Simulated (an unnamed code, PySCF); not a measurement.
Reaction R1 → P1 + P2, each structure at its B3LYP-D3(BJ)/def2-TZVP stationary point, reached from a drawn start (curvature not checked).
R1, F5Re (SMILES [F][Re]([F])([F])([F])[F]) (charge 0, multiplicity 3):
```xyz
6

Re    -0.00003     0.00005     0.00006
F     -0.00025     0.00638     1.90732
F      0.00004    -0.00590    -1.90714
F      1.82326    -0.01380     0.00019
F     -0.90018     1.58572    -0.00542
F     -0.92294    -1.57245     0.00500
```
P1, F4Re (SMILES [F][Re]([F])([F])[F]) (charge 0, multiplicity 4):
```csv
atom,x (Å),y (Å),z (Å)
Re,0.0000,0.0000,0.0000
F,0.8991,0.8591,1.4007
F,0.8548,-0.8756,-1.4181
F,-0.8824,0.8952,-1.3886
F,-0.8714,-0.8786,1.4060
```
P2: F atom, charge 0, multiplicity 2.

P less R. No zero-point or thermal terms; open shells are unrestricted; no spin–orbit coupling. The spin states of the d-block species are the ones drawn and need not be the lowest.

Frozen-core correlation throughout.

Programs: the unnamed code with Gaussian orbitals; PySCF for M06-2X. All values are computed, each at the level named. Elements past Kr take the def2 small-core potentials, without spin–orbit coupling.

```
level               reaction energy (kJ/mol)
------------------  ------------------------
HF/def2-TZVPP                          212.9
BLYP/def2-TZVPP                        457.8
B97M-V/def2-TZVPP                      449.8
BHLYP/def2-TZVPP                       380.5
M06-2X/def2-TZVPP                      405.4
wB97X-V/def2-TZVPP                     448.8
MP2/def2-TZVPP                           [?]
CCSD/def2-SVP                            [?]
CCSD(T)/def2-TZVPP                       [?]
```

### Question
Complete the blanks.

### Answer

- MP2/def2-TZVPP, reaction energy (kJ/mol): 463.4
- CCSD/def2-SVP, reaction energy (kJ/mol): 370.7
- CCSD(T)/def2-TZVPP, reaction energy (kJ/mol): 422.7
